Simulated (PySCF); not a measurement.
Orbital picture of AtN

TPSS at R = 2.112 Å; basis At def2-SVPD with ECP60, N def2-SVPD; scalar-relativistic core potentials; PySCF 2.14. State: ³Σ⁻ (triplet), unpaired electrons π ↑↑. Only the outer orbitals are listed, counted within each symmetry, core potentials removing the inner ones.

```tsv
spin	orbital	occ.	ε (eV)	on At (%)	main shells (%)
α	5σ	1	-21.63	52	51 At s, 44 N s
α	6σ	1	-18.01	50	51 N s, 46 At s
α	7σ	1	-9.01	41	52 N p, 40 At p
α	3π	1	-8.65	34	65 N p, 33 At p
α	3π	1	-8.65	34	65 N p, 33 At p
α	4π	1	-6.26	68	66 At p, 32 N p
α	4π	1	-6.26	68	66 At p, 32 N p
α	8σ	0	-3.02	64	54 At p, 34 N p
α	9σ	0	-0.02	103	98 At s
α	5π	0	0.83	100	99 At p
β	5σ	1	-20.79	78	76 At s, 18 N s
β	6σ	1	-16.06	30	71 N s, 21 At s
β	7σ	1	-8.33	43	46 N p, 42 At p, 11 N s
β	3π	1	-7.32	87	86 At p, 13 N p
β	3π	1	-7.32	87	86 At p, 13 N p
β	4π	0	-3.73	22	78 N p, 13 At p, 9 At d
β	4π	0	-3.73	22	78 N p, 13 At p, 9 At d
β	8σ	0	-2.45	61	48 At p, 36 N p, 10 At d
```

Problem. Which are the highest filled and the lowest empty level, where do they sit, and how wide is the gap?

Solution. Highest filled α 4π at -6.26 eV (in %: 66 At p, 32 N p); lowest empty β 4π at -3.73 eV (in %: 78 N p, 13 At p, 9 At d); the gap at TPSS is 2.53 eV. Both belong to one degenerate shell, split only by its one-sided filling, so this is no excitation gap.

```
bond order (Mayer)                              : 1.53
⟨S²⟩                                            : 2.010
charge on At (Mulliken, basis-dependent)        : 0.30
charge on At (Löwdin, basis-dependent)          : 0.43
dipole moment (positive dipole means At(−)N(+)) : -1.89 D
```

Shares are Mulliken populations and can fall outside 0 to 100 %.

These are scalar-relativistic numbers at best; spin–orbit coupling would shift them, the dissociation energy most. The state is the lowest determinant that a PBE0 search found; another state may lie lower at other levels.
